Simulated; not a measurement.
Reactions of AlH6NOSi (`[NH2][Al]([OH])[SiH3]`).

Gas-phase electronic energies from the program, PBE0-D4/def2-TZVP geometries. CCSD(T)/CBS is the MP2 limit (def2-TZVPP, def2-QZVPP) plus CCSD(T) − MP2 in def2-TZVPP, frozen cores. This one scheme is used for every species. Functionals use def2-TZVPP. B3LYP here is the variant with VWN-RPA as its local correlation; programs differ in this. Elements past krypton have def2 core potentials. For Br, In, Mg, Sn outer-core shells are correlated without core-valence functions, which leaves a few kJ/mol of doubt a bond. Scalar relativity is left out up to krypton. Each species was taken in one conformer, which may not be the lowest.

```tsv
reaction	B3LYP-D4 (eV)	PBE-D4 (eV)	CCSD/CBS(def2) (eV)	HF/CBS(def2) (eV)	CCSD(T)/CBS(def2) (eV)
`[NH2][Al]([OH])[SiH3]` + `[SiH3][SiH2]S` → `[NH2][Al]([OH])[SH]` + trisilane	-0.57	-0.52	-0.59	-0.60	-0.58
`[NH2][Al]([OH])[SiH3]` + H₂O → `[NH2][Al]([OH])[OH]` + SiH₄	-1.31	-1.06	-1.31	-1.53	-1.28
`[NH2][Al]([OH])[SiH3]` + `[SiH3]C[O][ZnH]` → `[NH2][Al]([OH])[CH2][SiH3]` + `[SiH3][O][ZnH]`	-2.35	-2.05	-2.53	-2.71	-2.48
`[NH2][Al]([OH])[SiH3]` + HBr → `[NH2][Al]([OH])[Br]` + SiH₄	-1.57	-1.37	-1.64	-1.84	-1.61
`[NH2][Al]([OH])[SiH3]` + `[CH3][In]([OH])[Cl]` → `[NH2][Al]([OH])[OH]` + `[CH3][In]([SiH3])[Cl]`	-1.37	-1.21	-1.37	-1.46	-1.32
`[NH2][Al]([OH])[SiH3]` + `OC(F)(F)F` → `FC(F)(F)O[SiH3]` + `[NH2][AlH][OH]`	-0.80	-0.52	-0.82	-1.04	-0.79
`[NH2][Al]([OH])[SiH3]` + `C[O][Sn][F]` → `[F][Sn][O][SiH3]` + `[CH3][Al]([NH2])[OH]`	-1.94	-1.68	-2.06	-2.18	-2.03
`[NH2][Al]([OH])[SiH3]` + `C[S][Mg][OH]` → `C[S][Mg][O][SiH3]` + `[NH2][AlH][OH]`	-1.16	-0.90	-1.23	-1.49	-1.19
`[NH2][Al]([OH])[SiH3]` + `N=C(O)[SiH3]` → `[OH][Al]([OH])[SiH3]` + `N=C(N)[SiH3]`	-0.44	-0.39	-0.42	-0.42	-0.41
`[NH2][Al]([OH])[SiH3]` + dimethyl carbonate → `C[O][Al]([NH2])[SiH3]` + `COC(=O)O`	0.14	0.14	0.18	0.13	0.19
```

Largest T1 diagnostic: 0.017, for `C[O][Sn][F]`.

Wall-clock times of runs on species here (2 to 13 atoms): PBE-D4/def2-TZVPP single point (28 runs), 0.25 to 12 s each on 2 to 4 threads; PBE0-D4/def2-TZVP vibrational analysis (25 runs), 0.8 s to 4.4 min each on 2 to 4 threads, plus one NVIDIA H100 GPU for one of the runs. They ran on various AMD EPYC, Arm Neoverse and Intel Xeon processors (where recorded). Some hosts and some GPUs were shared, so the times are rough. The program was a development build.
